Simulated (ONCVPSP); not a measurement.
Pseudopotential generation for At: ONCV, LDA (Perdew-Wang 92), scalar-relativistic.

| Item | Value |
| --- | --- |
| Element | astatine |
| Generator | ONCVPSP 4.0.1 |
| Type | optimised norm-conserving Vanderbilt (ONCV) |
| Functional | LDA (Perdew-Wang 92) |
| Relativity | scalar-relativistic |
| Frozen core | [Xe] 4f14 5d10 |
| Valence charge | 7 |
| Reference configuration | 6s2 6p5 |
| Partial waves | 6s: rc 1.45 bohr, ncon 4, nbas 7, qcut 5.6 1/bohr, 3 projectors, debl 2.2 Ha; 6p: rc 1.95 bohr, ncon 4, nbas 7, qcut 4.9 1/bohr, 3 projectors, debl 3.5 Ha |
| Local potential | polynomial inside 0.95 bohr (lpopt 5, dvloc0 0 Ha) |
| Core correction | none |

**Question.** Does the generator finish with these settings?

**Answer.** No. ONCVPSP 4.0.1 stopped with "optimize: ERROR ps0norm > uunorm, code will stop": the continuity conditions at rc already need more norm inside rc than the all-electron wave has, so norm conservation cannot be met. It happened in the s channel.

Timing: the ONCVPSP run behind this lasted 0.29 s of wall time on one thread (processor not recorded). The command was `oncvpsp.x < At.dat > At.out`.
